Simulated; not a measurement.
Program: an electronic-structure code. Geometries: PBE0-D4/def2-TZVP. ΔE: electronic, gas phase. CCSD(T)/CBS adds triple-zeta CCSD(T) − MP2 to the extrapolated MP2 energy (def2 sets, frozen cores). This one scheme is used for every species. DFT in def2-TZVPP. B3LYP here is the variant with VWN-RPA as its local correlation; programs differ in this. For Ga outer-core shells are correlated without core-valence functions, which leaves a few kJ/mol of doubt a bond. Scalar relativity is left out up to krypton. One conformer a species, not always the lowest.

`B[CH2][GaH][CH3]` + `OCF` → `[CH3][GaH][O]CF` + `BC`  (ligand exchange at a Ga–C bond)

`B[CH2][GaH][CH3]`:

Cartesian coordinates in Å:
```
B 1.415 -0.221 1.194
C 0.488 0.965 1.114
Ga -1.037 0.136 0.071
C -0.736 -0.552 -1.741
H 2.148 -0.489 0.282
H 1.367 -0.978 2.126
H 0.029 1.346 2.025
H 0.769 1.764 0.418
H -2.443 0.152 0.774
H -0.477 -1.613 -1.672
H 0.101 -0.046 -2.224
H -1.625 -0.466 -2.367
```

`OCF`:

Z-matrix (Å, degrees):
```
C
F 1 1.381
O 1 1.370 2 111.1
H 1 1.091 2 107.8 3 -117.4
H 1 1.096 2 106.3 3 123.2
H 3 0.962 1 109.3 2 70.7
```

`[CH3][GaH][O]CF`:

Cartesian coordinates in Å:
```
C -0.379 1.690 0.115
Ga 0.625 0.343 1.111
O 0.495 -1.381 0.554
C -0.065 -1.703 -0.637
F 0.534 -0.983 -1.673
H -1.389 1.332 -0.096
H 0.113 1.862 -0.845
H -0.442 2.635 0.655
H 1.537 0.430 2.370
H 0.106 -2.763 -0.857
H -1.136 -1.464 -0.696
```

`BC`:

```xyz
7

B    -0.030    0.803   -0.356
C     0.089   -0.590    0.309
H    -0.665    1.680    0.160
H     0.453    1.016   -1.432
H    -0.017   -0.598    1.395
H    -0.789   -1.135   -0.082
H     0.959   -1.176    0.006
```

| level | ΔE (kJ/mol) | difference from CCSD(T)/CBS |
| --- | --- | --- |
| PBE-D4 | -43.7 | 4.9 |
| r2SCAN-D4 | -53.4 | -4.8 |
| PBE0-D4 | -44.3 | 4.3 |
| B3LYP-D4 | -55.9 | -7.3 |
| ωB97M-V | -52.1 | -3.5 |
| B2PLYP | -56.9 | -8.3 |
| r2SCAN | -53.5 | -4.9 |
| PBE0 | -44.9 | 3.7 |
| HF/def2-TZVPP | -70.8 | -22.2 |
| MP2/def2-TZVPP | -49.5 | -0.9 |
| CCSD(T)/def2-TZVPP | -51.0 | -2.4 |
| MP2/def2-QZVPP | -48.3 | 0.3 |
| SCS-MP2/def2-QZVPP | -54.3 | -5.7 |
| HF/CBS(def2) | -71.7 | -23.1 |
| MP2/CBS(def2) | -47.0 | 1.6 |
| CCSD/CBS(def2) | -50.9 | -2.3 |
| CCSD(T)/CBS | -48.6 | 0 |

Largest T1 diagnostic among the species: 0.013.

In def2-TZVPP, CCSD(T) changes the Hartree–Fock value by +19.8 kJ/mol (the triples alone add +2.3 kJ/mol) and MP2 changes it by +21.4 kJ/mol.

CCSD(T)/CBS has its own doubt, a few kJ/mol and more with outer-core shells, so smaller differences from it don't rank the levels.

Wall times of runs on species here (6 to 12 atoms): PBE-D4/def2-TZVPP single point (4 runs), 0.85 to 2.9 s each on 2 to 4 threads; B97M-V/def2-TZVPP single point (2 runs), 2.7 to 3.1 s each on 2 threads; B3LYP-D4/def2-TZVPP single point (4 runs), 1.1 to 6 s each on 2 to 4 threads; wB97M-V/def2-TZVPP single point (4 runs), 3.1 to 14 s each on 2 to 4 threads; MP2/def2-QZVPP single point (3 runs), 4.3 to 29 s each on 2 to 4 threads; CCSD(T)/def2-TZVPP single point (4 runs), 7 s to 5.2 min each on 2 to 4 threads. The processor was Arm Neoverse V1 (where recorded). Some hosts were shared, so the times are rough. The program was a development build.
